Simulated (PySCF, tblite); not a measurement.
Species: C9H6O3.
Atom-mapped SMILES: `[CH:1]#[C:2][C:3]1=[CH:4][C:5](=[O:6])[CH:7]=[C:8]([O:9][CH3:10])[C:11]1=[O:12]` (hydrogens: H13 on C1; H14 on C4; H15 on C7; H16, H17, H18 on C10)

Computed geometry: GFN2-xTB, gas phase.

(1) List the bond lengths, angles and torsions at this level.

Answers

(1) 
```csv
bond,length (pm)
C1≡C2,120.1
C2–C3,141.2
C3=C4,134.5
C4–C5,147.1
C5=O6,122.0
C5–C7,145.2
C7=C8,135.5
C8–O9,134.2
O9–C10,141.5
C8–C11,149.4
C11=O12,121.4
C3–C11,149.1
C1–H13,104.9
C4–H14,108.1
C7–H15,108.0
"C10–H16, C10–H17, C10–H18",109.1
```

Bonds in one row agree within 1 pm and their mean is given. A selection of angles:
```csv
angle,degrees
C1–C2–C3,178.2
C2–C3–C4,122.0
C2–C3–C11,115.6
C4–C3–C11,122.4
C3–C4–C5,122.1
C4–C5–O6,121.5
C4–C5–C7,115.8
O6–C5–C7,122.8
C5–C7–C8,124.0
C7–C8–O9,117.0
C7–C8–C11,120.5
O9–C8–C11,122.5
C8–O9–C10,122.7
C8–C11–O12,123.4
C3–C11–C8,115.2
C3–C11–O12,121.4
```

Torsions: C2–C3–C4–C5 180° (antiperiplanar); C3–C4–C5–O6 -179° (antiperiplanar); C4–C5–C7–C8 -1° (synperiplanar); C5–C7–C8–O9 180° (antiperiplanar); C7–C8–O9–C10 180° (antiperiplanar); C7–C8–C11–O12 -179° (antiperiplanar); C2–C3–C11–C8 179° (antiperiplanar).

O9 (ether oxygen) is bent (angle 122.7°). The C–C distances run from 1.201 Å (C1≡C2, drawn triple) to 1.494 Å (C8–C11, drawn single), a spread of 0.293 Å. The 6-membered ring C3–C4–C5–C7–C8–C11 has internal angles of 115.2° to 124.0°; it is planar, 0.01 Å rms from its mean plane, widest ring torsion 1°. The 12 heavy atoms lie in one plane (0.014 Å rms). Of the pairs four or more bonds apart, C10···O12 is among the closest relative to their van der Waals radii: 2.68 Å, 83 % of the sum of Bondi's values. The 4 C–O bonds span 1.214 Å (C11=O12, drawn double) to 1.415 Å (O9–C10, drawn single), a spread of 0.201 Å.

Its GFN2-xTB frequencies are all real (lowest 29 cm⁻¹). One conformer, not necessarily the lowest.

Run time: one of the runs behind this, the PBE0/pcSseg-1 NMR shielding run (18 atoms in its input), took 70 s of wall time on one thread (processor not recorded).
